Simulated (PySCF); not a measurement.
CH₃Cl₂NSi₂, SMILES Cl[Si]1([SiH2]C=N1)Cl. Heavy atoms are numbered as in [Cl:1][Si:2]1([Cl:3])[N:4]=[CH:5][SiH2:6]1. Hydrogens are named by the atom that carries them.

Coordinates come from a PBE0-D3(BJ)/def2-SVP optimisation. The structure was generated by enumeration, and PubChem lists no compound with its InChIKey, so it may never have been made.

Level of theory: HF/def2-TZVP in PySCF.

Atomic charges (e), one atom of each kind:

```tsv
atom	meta-Löwdin	Mulliken
Cl1	[?]	-0.28
Si2	0.94	0.76
N4	-0.51	-0.41
C5 (CH)	[?]	-0.09
Si6 (SiH2)	0.44	0.20
H on C5	[?]	0.12
H on Si6	-0.11	-0.01
```

Q: Some entries are withheld; supply them. (An estimate is asked for; the answer gives what the named calculation found.)

A: 
- Cl1, meta-Löwdin: -0.31
- C5 (CH), meta-Löwdin: -0.13
- H on C5, meta-Löwdin: 0.10

Q: Give the Mayer and Wiberg (Löwdin basis) orders of the bonds. (Estimate from the structure and the level; the computed values follow.)

A: 
```json
[
 {"bond": "Cl1–Si2", "Mayer": "1.09", "Wiberg": "1.80"},
 {"bond": "Si2–Cl3", "Mayer": "1.09", "Wiberg": "1.80"},
 {"bond": "Si2–N4", "Mayer": "0.99", "Wiberg": "1.18"},
 {"bond": "N4–C5", "Mayer": "1.83", "Wiberg": "2.29"},
 {"bond": "Si2–Si6", "Mayer": "0.96", "Wiberg": "1.01"},
 {"bond": "C5–Si6", "Mayer": "0.89", "Wiberg": "1.07"}
]
```
